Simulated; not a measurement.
Hs IV, 105 electrons, occupied as [Rn] 5f14 6d4 7s0.75 7d0.25 (fractional occupations, a model configuration). Method: Dirac Kohn-Sham, PW91, spin-unpolarised, spherical densities, point nucleus; open shells are shared between the two j in proportion to 2j + 1; computed with a radial shooting solver on a logarithmic mesh with Libxc functionals.

Unscreened Slater integrals over Kohn-Sham orbitals (cm^-1). Large and small components are both included.

| integral | value |
|---|---|
| F0(7d5/2,7d5/2) | 43019 |
| F2(7d5/2,7d5/2) | 23494 |
| F4(7d5/2,7d5/2) | 16139 |
| F0(7d5/2,7d3/2) | 43750 |
| F2(7d5/2,7d3/2) | 23864 |
| G2(7d5/2,7d3/2) | 23758 |
| G4(7d5/2,7d3/2) | 16320 |
| F0(7d5/2,6d5/2) | 53986 |
| F2(7d5/2,6d5/2) | 14555 |
| F4(7d5/2,6d5/2) | 6874.5 |
| G0(7d5/2,6d5/2) | 3221.9 |
| G2(7d5/2,6d5/2) | 4417.8 |
| G4(7d5/2,6d5/2) | 3739.3 |
| F0(7d5/2,7s1/2) | 52062 |
| G2(7d5/2,7s1/2) | 5069.4 |
| F0(7d3/2,7d3/2) | 44541 |
| F2(7d3/2,7d3/2) | 24359 |
| F0(7d3/2,6d5/2) | 55579 |
| F2(7d3/2,6d5/2) | 15429 |
| G2(7d3/2,6d5/2) | 4448.7 |
| G4(7d3/2,6d5/2) | 3817.7 |
| F0(7d3/2,7s1/2) | 53603 |
| G2(7d3/2,7s1/2) | 6500.3 |
| F0(6d5/2,6d5/2) | 107470 |
| F2(6d5/2,6d5/2) | 57955 |
| F4(6d5/2,6d5/2) | 39007 |
| F0(6d5/2,7s1/2) | 92078 |
| G2(6d5/2,7s1/2) | 34757 |
| F0(7s1/2,7s1/2) | 83596 |

Timing: the calculation behind this took 0.29 s (wall time) on one thread (processor not recorded).
